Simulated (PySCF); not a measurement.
**Cm⁷¹⁺: ionisation energy**

Cm⁷¹⁺ [Ar] 3d7 (4F) → Cm⁷²⁺ [Ar] 3d6 (5D), as a difference of total energies. Calculation: PySCF 2.14, in an uncontracted even-tempered set (16 s from 23 bohr⁻², ratio 2.5; 10 p from 30 bohr⁻², ratio 2.5; 7 d from 30 bohr⁻², ratio 2.5; 4 f from 110 bohr⁻², ratio 2.7; 3 g from 170 bohr⁻², ratio 2.7); the non-relativistic Hamiltonian (point nucleus). Correlated levels: outer shells: [Ne] frozen; virtual orbitals above 40 to 60 times the deepest correlated orbital energy dropped. The calculations carry no spin-orbit coupling.

```json
{"method": "UHF", "ionisation energy (eV)": "8826.8"}
{"method": "LDA", "ionisation energy (eV)": "8824.5"}
{"method": "PBE", "ionisation energy (eV)": "8826.4"}
{"method": "PBE0", "ionisation energy (eV)": "8827.1"}
{"method": "r2SCAN", "ionisation energy (eV)": "8829.7"}
{"method": "r2SCANh", "ionisation energy (eV)": "8829.7"}
{"method": "B3LYP", "ionisation energy (eV)": "8827.4"}
{"method": "MP2 (outer shells)", "ionisation energy (eV)": "8827.6"}
{"method": "SCS-MP2 (outer shells)", "ionisation energy (eV)": "8828.0"}
```

Spin-orbit coupling is strong in these open shells (close to jj coupling). The scalar numbers leave it out and a first-order estimate fails, so it can dominate the gap to the real levels.

All relativistic terms are absent from these numbers, so their closeness to the reference says little about the methods.

For comparison: 8820 ± 60 eV (theoretical estimate listed by NIST; NIST Atomic Spectra Database, ionization energies).
